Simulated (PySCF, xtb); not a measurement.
C4H6F2, SMILES CC(C)=C(F)F.

Harmonic wavenumbers (cm⁻¹) from GFN2-xTB (xtb) at its own minimum, in rising order: 106, 139, 177, 216, 324, 345, 458, 489, 503, 744, 984, 985, 990, 1079, 1158, 1159, 1266, 1403, 1412, 1465, 1473, 1475, 1482, 1796, 3009, 3011, 3022, 3027, 3063, 3063.

### Question
What does PBE-D3(BJ)/def2-SVP (PySCF 2.14.0) give at its own minimum? (Estimate from the structure and the level; the computed values follow.)

### Answer
151, 162, 176, 236, 318, 330, 513, 526, 584, 731, 938, 953, 956, 1045, 1158, 1231, 1279, 1352, 1354, 1398, 1405, 1414, 1417, 1776, 2953, 2957, 3018, 3019, 3089, 3089. Paired by order, the mean absolute difference is 36 cm⁻¹ and the zero-point energies are 56.9 and 56.5 kcal/mol.
